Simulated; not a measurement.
Species: Ho2+. Configuration: [Xe] 4f9 5f2 (not the ground configuration).

All-electron calculation, scalar-relativistic Kohn-Sham, RPBE, spin-polarised, spherical densities, point nucleus; open shells are filled with parallel spins first (spin-orbit coupling, left out, can overturn this in heavy ions). Program: a radial shooting solver on a logarithmic mesh with Libxc functionals.

Energy parts (hartree):
| part | energy |
|---|---|
| total | -12614.6048 |
| kinetic | 13644.8957 |
| electron-nucleus | -30822.2790 |
| Hartree | 4832.0821 |
| exchange-correlation | -269.3035 |

Orbitals (lengths in bohr, moments of r in powers of bohr):
orbital  occ.  eigenvalue (hartree)   <1/r>
1s up       1             -2041.181   76.08
1s down     1             -2041.181   76.08
2s up       1             -342.6913   17.69
2s down     1             -342.6895   17.69
2p up       3             -303.7088   16.38
2p down     3             -303.7075   16.38
3s up       1             -77.81250   6.515
3s down     1             -77.72867   6.520
3p up       3             -65.90391   6.095
3p down     3             -65.82015   6.100
3d up       5             -50.80214   5.778
3d down     5             -50.73854   5.783
4s up       1             -16.68004   2.757
4s down     1             -16.50168   2.755
4p up       3             -12.75006   2.528
4p down     3             -12.57446   2.525
4d up       5              -7.44316   2.238
4d down     5              -7.27015   2.234
4f up       7              -1.62622   1.728
4f down     2              -1.46682   1.703
5s up       1              -3.12775   1.090
5s down     1              -3.04529   1.076
5p up       3              -2.13497  0.9353
5p down     3              -2.07345  0.9209
5f up       2              -0.28521  0.2548

The highest occupied level is 5f up at -7.761 eV. Summed over all electrons, <r^2> = 80.22 bohr^2, which gives a Langevin (diamagnetic) susceptibility term of -63.5 x 10^-6 cm^3/mol. The density falls to 0.001 e/bohr^3 at r = 5.49 bohr.

Time and hardware: the run behind this took 0.4 s on one thread (processor not recorded).
